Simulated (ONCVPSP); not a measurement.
## Which change was made? (Ra, ONCV)

ONCVPSP 4.0.1 input, shortened (lines: element, Z, core and valence counts, functional; n l f; lmax; l rc ep ncon nbas qcut; lloc lpopt rc5 dvloc0; l nproj debl; icmod fcfact rcfact), LDA (Perdew-Zunger), scalar-relativistic:

```
  Ra 88.00   13    3        3      upf
    1    0    2.00
    2    0    2.00
    2    1    6.00
    3    0    2.00
    3    1    6.00
    3    2   10.00
    4    0    2.00
    4    1    6.00
    4    2   10.00
    4    3   14.00
    5    0    2.00
    5    1    6.00
    5    2   10.00
    6    0    2.00
    6    1    6.00
    7    0    1.50
    2
    0    2.85    0.00    5   10    3.60
    1    2.85    0.00    3    6    3.70
    2    2.30    0.26    3    6    4.30
    4    5    1.90    0.00
    0    2    3.30
    1    2    2.30
    2    2    0.80
    0    0.00    0.00
```

In the d channel the program set the typed energies aside and used 0.050, 0.850 Ha.

Cutoffs, loose and tight: the cutoffs (Ha) at which the residual kinetic energy of the hardest occupied pseudo-wave falls to 1 and 0.1 mHa per electron. They do not see the model core or the augmentation charge, which bear on the density cutoff. Test errors are all-electron minus pseudo excitation energies from the reference, over the configurations 6s2 6p6 7s2; 6s2 6p6 7s1; 6s2 6p6 7s0; 6s2 6p6 7s0 7p1; variants that change the core or the reference have their own tests.

The base gives: outcome: generated, projector energies reset by the program; cutoff, loose: 5.1 Ha; cutoff, tight: 9.3 Ha; bound ghosts: none; GHOST(+) flags above zero: s, p; largest test error (meV): +6.7.

Problem. After one change the result is: outcome: generated, projector energies reset by the program; cutoff, loose: 5.1 Ha; cutoff, tight: 9.3 Ha; bound ghosts: none; GHOST(+) flags above zero: s, p; largest test error (meV): -4.1. Which change was it?
A. local potential polynomial inside 1.90 bohr (lpopt 5, dvloc0 6 Ha)
B. reference 6s2 6p6 7s2
C. s: qcut 4.9

Solution. B. The others give: local potential polynomial inside 1.90 bohr (lpopt 5, dvloc0 6 Ha) → outcome: generated, projector energies reset by the program; cutoff, loose: 5.1 Ha; cutoff, tight: 9.3 Ha; bound ghosts: none; GHOST(+) flags above zero: none; largest test error (meV): +14 | s: qcut 4.9 → outcome: generated, projector energies reset by the program; cutoff, loose: 8.0 Ha; cutoff, tight: 9.5 Ha; bound ghosts: none; GHOST(+) flags above zero: s, p; largest test error (meV): +7.5.

Timing: 4 timed runs behind this took 3.4 to 3.7 s of wall time each, on one thread (processor not recorded).
